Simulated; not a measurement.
Trial structure: Ti(OH)4, start shape: square pyramidal with the centre at the apex.

```xyz
9

Ti    -0.0826     0.0826     0.9395
O      1.9984     0.0826    -0.0308
H      2.7414     0.0826     0.5927
O     -0.0826     2.1635    -0.0308
H     -0.0826     2.1635    -1.0008
O     -2.1635     0.0826    -0.0308
H     -2.1635     0.0826    -1.0008
O     -0.0826    -1.9984    -0.0308
H     -0.0826    -2.7414     0.5927
```
Charge 0, spin multiplicity 1.

Method: B3LYP (VWN5)/def2-TZVP, restricted as run.

After 13 energy evaluations the energy has fallen by 156.2 kcal/mol and the intended bonds are there, in a shape that is square planar. The end point (D2h): saddle of order 2, 203i, 120i cm⁻¹. The lowest imaginary mode moves mainly H3, H9, H7, H5, O6. The symmetry of the start probably held the run here.
Displaced along the imaginary mode, the structure relaxes by a further 54.4 kcal/mol and now the bonds are those of the previous point, in a shape that is tetrahedral (now against before: O–Ti 1.81 against 1.85/1.86 Å; sorted bond angles differing by up to 70°). The end point (S4): minimum.

Final geometry:
```xyz
9

Ti     0.0000     0.0000    -0.0001
O      1.1805     0.0218     1.3765
H      2.0525     0.4201     1.4435
O      0.5038     1.1914    -1.2712
H      0.1303     2.0446    -1.5084
O     -1.6371     0.4360     0.6473
H     -2.4928     0.0213     0.5085
O     -0.0474    -1.6492    -0.7530
H      0.3097    -2.4860    -0.4431
```

Bonds are judged by distance (1.2 times the sum of covalent radii, 1.32 for bridging hydrogen, 1.5 where pieces are held stiffly; atoms across a flat four-ring of two O, N, S or halogen bridges, and doubly bridged s-block atoms, are not joined).
